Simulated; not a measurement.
Cost and result for the atomization energy of `NB1BC1` (9 atoms, 9 bonds).

Cartesian coordinates in Å:
```
N -1.063 0.907 -0.895
B -0.497 0.077 0.051
B 0.002 -0.771 1.254
C 1.087 -0.408 0.289
H -1.930 1.387 -0.725
H -0.685 1.057 -1.815
H -0.116 -1.751 1.912
H 1.321 0.598 -0.078
H 1.882 -1.097 0.007
```

Total charge 0; spin multiplicity 1. The structure was optimised at the PBE0-D4/def2-TZVP level. It is one conformer, not always the lowest. Program: an electronic-structure code. All runs use 2 threads of an Arm Neoverse V1 on a shared host. Times are those of one run each, without the atoms' runs, and a repeat can differ threefold. Electronic energies, without spin–orbit coupling; frozen cores. CCSD(T)/CBS adds CCSD(T) − MP2 in def2-TZVPP to the MP2 limit, and its time is that of the two runs behind it. T1 = 0.013. B3LYP takes the VWN-RPA correlation (the form of Gaussian; ORCA's B3LYP/G).

CCSD(T)/CBS is a level of theory with its own doubt, some kJ/mol a heavy atom from the limit and from the frozen cores, so smaller differences don't rank the functionals.

```
                            level  functions  wall time
           LDA (SPW92)/def2-TZVPP        194      1.1 s
             revPBE-D4/def2-TZVPP        194        2 s
               BLYP-D4/def2-TZVPP        194      2.1 s
                 CCSD(T)/def2-SVP         81      2.5 s
  PBE-D4/def2-TZVPP (with forces)        194      2.5 s
              BHLYP-D4/def2-TZVPP        194      2.6 s
               PBE0-D4/def2-TZVPP        194      2.7 s
          CAM-B3LYP-D4/def2-TZVPP        194      3.1 s
B3LYP-D4/def2-TZVPP (with forces)        194      3.6 s
                B97M-V/def2-TZVPP        194      9.5 s
                   MP2/def2-QZVPP        378       22 s
               CCSD(T)/def2-TZVPP        194       53 s
                CCSD(T)/CBS(def2)          –       75 s
```

(1) What atomization energy does each give, and how far from CCSD(T)/CBS? (An estimate is asked.)

Answers

(1) Computed: 
| level | atomization (kJ/mol) | difference from CCSD(T)/CBS | per bond |
| --- | --- | --- | --- |
| LDA (SPW92)/def2-TZVPP | 3921.2 | 545.2 | 60.6 |
| revPBE-D4/def2-TZVPP | 3416.3 | 40.3 | 4.5 |
| BLYP-D4/def2-TZVPP | 3422.8 | 46.8 | 5.2 |
| CCSD(T)/def2-SVP | 3217.3 | -158.7 | -17.6 |
| PBE-D4/def2-TZVPP (with forces) | 3510.5 | 134.5 | 14.9 |
| BHLYP-D4/def2-TZVPP | 3324.2 | -51.8 | -5.8 |
| PBE0-D4/def2-TZVPP | 3445.4 | 69.4 | 7.7 |
| CAM-B3LYP-D4/def2-TZVPP | 3435.7 | 59.7 | 6.6 |
| B3LYP-D4/def2-TZVPP (with forces) | 3426.1 | 50.1 | 5.6 |
| B97M-V/def2-TZVPP | 3438.8 | 62.8 | 7.0 |
| MP2/def2-QZVPP | 3409.2 | 33.2 | 3.7 |
| CCSD(T)/def2-TZVPP | 3289.4 | -86.6 | -9.6 |
| CCSD(T)/CBS(def2) | 3376.0 | 0.0 | 0.0 |

From r2SCAN to r2SCAN0 (25 % exact exchange), in def2-TZVPP and without D4, the atomization energy moves by −51.7 kJ/mol: exact exchange takes away binding that semilocal exchange gives to molecules. The D4 term adds +20.4 kJ/mol with B3LYP and +10.5 kJ/mol with PBE0; it sums over pairs of atoms, weighted by their polarisabilities, and B3LYP, whose exchange is more repulsive, gets the larger term. At CCSD(T), def2-SVP lies −158.8 kJ/mol from the extrapolated value and def2-TZVPP −86.6 kJ/mol: correlation converges slowly with the basis, and small sets miss more of it in the bonded molecule than in its fragments.
